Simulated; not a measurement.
The promethium ion Pm56+, 5 electrons, occupied as [He] 2s2 2p1.

Method: Dirac Kohn-Sham, LDA (Slater exchange, Perdew-Zunger correlation), spin-unpolarised, spherical densities, finite nucleus; open shells fill j = l - 1/2 first; Fermi nuclear charge, rms radius 4.962 fm; computed with a radial shooting solver on a logarithmic mesh with Libxc functionals.

Energy parts (hartree):
| part | energy |
|---|---|
| total | -5257.0989 |
| kinetic | 5898.2034 |
| electron-nucleus | -11313.7087 |
| Hartree | 214.4734 |
| exchange-correlation | -56.0670 |

Orbitals (lengths in bohr, moments of r in powers of bohr; r(max) is where P^2 peaks):
orbital,occ.,eigenvalue (hartree),r(max),<r^4>,<r>,<1/r>,small-component weight
1s1/2,2,-1862.482,0.01478,1.393e-06,0.02312,67.53,5.15e-02
2s1/2,2,-447.6767,0.08164,0.0001842,0.09404,16.84,1.24e-02
2p1/2,1,-440.8162,0.06133,0.0001089,0.07798,16.75,1.23e-02
2p3/2,0,-417.5530,0.06649,0.0001366,0.08386,15.02,1.16e-02
3s1/2,0,-191.4096,0.2109,0.004359,0.2190,7.154,5.24e-03
3p1/2,0,-189.2121,0.1946,0.003517,0.2039,7.121,5.21e-03
3p3/2,0,-182.4949,0.2033,0.004074,0.2123,6.620,5.01e-03

The highest occupied level is 2p1/2 at -11995.2 eV. Summed over all electrons, <r^2> = 0.02979 bohr^2, which gives a Langevin (diamagnetic) susceptibility term of -0.0236 x 10^-6 cm^3/mol.

Cost: the calculation behind this took 0.05 s (wall time) on one thread (processor not recorded).
